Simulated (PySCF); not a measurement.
Compound: WCl2O2(tmeda), C₆H₁₆Cl₂N₂O₂W (singlet state).
Geometry (PBE0-D3(BJ)/def2-SVP, Å), atoms numbered from 1 in this order:
```xyz
29
C6H16Cl2N2O2W angstrom
W     -1.3959   -1.4090   -0.0076
Cl    -1.1208   -1.0825    2.3156
Cl    -1.0588   -1.1135   -2.3275
O     -3.0826   -1.1837   -0.0430
O     -1.1452   -3.0924    0.0142
N      1.1260   -1.0124   -0.0065
C      1.7732   -1.3002    1.2804
C      1.7592   -1.8876   -1.0043
C      1.3186    0.3995   -0.3702
C      0.3799    1.3232    0.3833
N     -1.0278    1.1167    0.0096
C     -1.3148    1.7698   -1.2749
C     -1.9157    1.7349    1.0057
H      2.8689   -1.1901    1.1819
H      1.5403   -2.3280    1.5867
H      1.4100   -0.6319    2.0668
H      2.8494   -1.7079   -1.0359
H      1.3278   -1.7095   -1.9946
H      1.5745   -2.9345   -0.7303
H      1.1474    0.4915   -1.4523
H      2.3659    0.7029   -0.1817
H      0.6723    2.3749    0.2026
H      0.4671    1.1469    1.4650
H     -1.2203    2.8660   -1.1668
H     -2.3369    1.5254   -1.5907
H     -0.6356    1.4218   -2.0587
H     -1.7496    2.8271    1.0426
H     -2.9591    1.5385    0.7259
H     -1.7369    1.3020    1.9952
```

Theory: PBE0-D3(BJ)/def2-SVP geometry optimisation, gas phase, def2 core potentials past Kr in PySCF 2.14.0.

Q: Which atoms are bound to W1, and at what distances?

A: 6 atoms: O4 1.702 Å, O5 1.702 Å, Cl2 2.362 Å, Cl3 2.363 Å, N11 2.552 Å, N6 2.553 Å. The nearest atom not counted as bound is C9, at 3.28 Å (others tie with it).

Q: List the angles at W1.

A: 
| angle | degrees | distance of the outer atoms (Å) |
| --- | --- | --- |
| O4–W1–N6 | 163.4 | 4.21 |
| O5–W1–N11 | 163.2 | 4.21 |
| Cl2–W1–Cl3 | 158.7 | 4.64 |
| O4–W1–O5 | 106.1 | 2.72 |
| Cl2–W1–O4 | 96.7 | 3.07 |
| Cl3–W1–O5 | 96.6 | 3.07 |
| Cl2–W1–O5 | 96.1 | 3.06 |
| Cl3–W1–O4 | 96.0 | 3.05 |
| O4–W1–N11 | 90.7 | 3.08 |
| O5–W1–N6 | 90.5 | 3.08 |
| Cl2–W1–N6 | 82.1 | 3.23 |
| Cl3–W1–N11 | 82.1 | 3.23 |
| Cl3–W1–N6 | 80.8 | 3.19 |
| Cl2–W1–N11 | 80.8 | 3.19 |
| N6–W1–N11 | 72.8 | 3.03 |

Q: What is the shape at W1?

A: Distorted octahedral: the three widest angles are 163.4°, 163.2° and 158.7°, the others run from 72.8° to 106.1°.

Q: What are the other bond lengths?

A: N6–C7 and 3 like bonds 1.470 Å; N6–C9, C10–N11 1.471 Å; C9–C10 1.517 Å. (A selection.)

Q: Give some angles away from the centre.

A: W1–N6–C7 113.9°, W1–N6–C8 109.4°, W1–N6–C9 106.2°, C7–N6–C8 106.7°, C7–N6–C9 110.3°, N6–C9–C10 112.4°.

Q: What are the rotational constants (commonest isotopes, rigid rotor)?

A: A = 519.2, B = 492.2, C = 480.6 MHz: an asymmetric top.

Point group: C2 (tolerance 0.08 Å). Charge 0, singlet. PBE0-D3(BJ)/def2-SVP frequencies: not computed here.

Time and hardware: the PBE0-D3(BJ)/def2-SVP geometry optimisation behind this (29 atoms in its input) took 8.4 min on 2 threads of Intel Xeon 6975P-C, with a peak memory of 2.6 GiB. The host was shared with other jobs.
